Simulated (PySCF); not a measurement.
C$_{3}$HF$_{6}$ (SMILES FC(F)(F)[CH]C(F)(F)F), doublet, geometry from GFN2-xTB; MP2/STO-3G (PySCF).

A correct input:

Here is a job for PySCF.
```python
from pyscf import gto, scf, mp

mol = gto.Mole()
mol.atom = '''
    F     1.774605   -0.135742   -1.126568
    C     1.291121    0.065209    0.115550
    F     2.266916   -0.278733    0.961122
    F     1.093937    1.378715    0.241571
    C     0.062044   -0.733783    0.363848
    C    -1.277949   -0.227496   -0.034558
    F    -1.259258    0.441479   -1.189688
    F    -1.791053    0.610032    0.888090
    F    -2.151358   -1.229863   -0.164238
    H     0.144610   -1.696563    0.838352
'''
mol.basis = 'sto-3g'
mol.charge = 0
mol.spin = 1
mol.verbose = 4
mol.build()

mf = scf.UHF(mol)
mf.kernel()

pt = mp.MP2(mf)
pt.kernel()
print('E(MP2) = %.10f' % pt.e_tot)
mf.analyze()
```

It converges to -701.21057 Eh.

Edit:
```diff
 mf = scf.UHF(mol)
-mf.kernel()
```

### Question
What happens when this is run?

### Answer
The SCF wasn't run ahead of the correlated step. The program accepts it and gives the same energy as the correct input, -701.21057 Eh, so here the slip does no harm.

Edit:
```diff
 mol.atom = '''
-    F     1.774605   -0.135742   -1.126568
-    C     1.291121    0.065209    0.115550
-    F     2.266916   -0.278733    0.961122
-    F     1.093937    1.378715    0.241571
-    C     0.062044   -0.733783    0.363848
-    C    -1.277949   -0.227496   -0.034558
-    F    -1.259258    0.441479   -1.189688
-    F    -1.791053    0.610032    0.888090
-    F    -2.151358   -1.229863   -0.164238
-    H     0.144610   -1.696563    0.838352
+F     3.35351703   -0.25651585   -2.12890411
+C     2.43986457    0.12322709    0.21835800
+F     4.28385099   -0.52672956    1.81625679
+F     2.06724195    2.60539305    0.45650280
+C     0.11724522   -1.38664847    0.68757254
+C    -2.41497454   -0.42990444   -0.06530440
+F    -2.37965302    0.83427485   -2.24818461
+F    -3.38459953    1.15279267    1.67824767
+F    -4.06547789   -2.32410464   -0.31036439
+H     0.27327265   -3.20604027    1.58425638
 '''
```

### Question
Predict the outcome of the edited job.

### Answer
Coordinates in bohr were typed where the program reads ångström. The run doesn't converge: `SCF not converged.`.
